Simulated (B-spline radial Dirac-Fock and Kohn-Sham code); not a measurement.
**Magnetic form factor of the 5f shell of Lr²⁰⁺**

System: Lr²⁰⁺, configuration [Xe] 4f14 5d10 5f3 6s2.

The run's input, task.json:

```json
{"items": [{
  "Z": 103,
  "q": 20,
  "cfg": [[1, 0, 2], [2, 0, 2], [2, 1, 6], [3, 0, 2], [3, 1, 6], [3, 2, 10], [4, 0, 2], [4, 1, 6], [4, 2, 10], [4, 3, 14], [5, 0, 2], [5, 1, 6], [5, 2, 10], [5, 3, 3], [6, 0, 2]],
  "A": 266,
  "rrms": 5.9465,
  "do": ["scatter"],
  "s": [0.0, 0.05, 0.1, 0.15, 0.2, 0.25, 0.3, 0.35, 0.4, 0.45, 0.5, 0.6, 0.7, 0.8, 0.9, 1.0, 1.1, 1.2, 1.4, 1.6, 1.8, 2.0, 2.5, 3.0, 3.5, 4.0, 5.0, 6.0],
  "pz": [0, 0.1, 0.14, 0.19, 0.26, 0.36, 0.5, 0.68, 0.94, 1.3, 1.8, 2.5, 3.4, 4.7, 6.4, 8.8, 12.0, 17.0, 23.0, 32.0, 44.0],
  "hv_scatter": [1000, 5000, 8047.8, 10000, 30000, 200000, 500000, 1000000]
}]}
```

Run with: `python xray_run.py task.json out`

Level of theory: Dirac-Fock densities; a radial B-spline solver. ⟨j_K⟩ is the integral of the 5f radial density with the spherical Bessel function j_K(4πsr), s = sin θ/λ.

Hund's rules give S = 3/2, L = 6, J = 9/2 for 5f3, so g = 0.727, and the dipole approximation is F = ⟨j0⟩ + C₂⟨j2⟩ with C₂ = (2 − g)/g = 1.750.

```
s (Å⁻¹)     ⟨j0⟩     ⟨j2⟩    ⟨j4⟩    ⟨j6⟩  F (dipole)
      0   1.0000   0.0000  0.0000  0.0000      1.0000
   0.05   0.9883   0.0047  0.0000  0.0000      0.9965
    0.1   0.9541   0.0182  0.0001  0.0000      0.9859
   0.15   0.8993   0.0395  0.0006  0.0000      0.9684
    0.2   0.8273   0.0666  0.0018  0.0000      0.9439
   0.25   0.7421   0.0974  0.0041  0.0001      0.9126
    0.3   0.6483   0.1294  0.0080  0.0003      0.8748
   0.35   0.5507   0.1601  0.0137  0.0007      0.8310
    0.4   0.4537   0.1875  0.0212  0.0014      0.7819
   0.45   0.3611   0.2098  0.0306  0.0025      0.7283
    0.5   0.2760   0.2259  0.0416  0.0042      0.6714
    0.6   0.1366   0.2375  0.0666  0.0098      0.5521
    0.7   0.0431   0.2234  0.0915  0.0186      0.4341
    0.8  -0.0078   0.1907  0.1118  0.0302      0.3259
    0.9  -0.0257   0.1484  0.1243  0.0434      0.2340
      1  -0.0224   0.1050  0.1277  0.0566      0.1613
    1.1  -0.0081   0.0663  0.1227  0.0680      0.1079
    1.2   0.0093   0.0358  0.1110  0.0764      0.0718
    1.4   0.0367   0.0009  0.0773  0.0820      0.0383
    1.6   0.0461  -0.0067  0.0435  0.0741      0.0344
```

Radial moments of the shell: ⟨r²⟩ = 0.6362, ⟨r⁴⟩ = 0.5996, ⟨r⁶⟩ = 0.7697 in powers of bohr.

Values without a named source are computed, but for edge energies of neutral atoms, which are taken from tables.
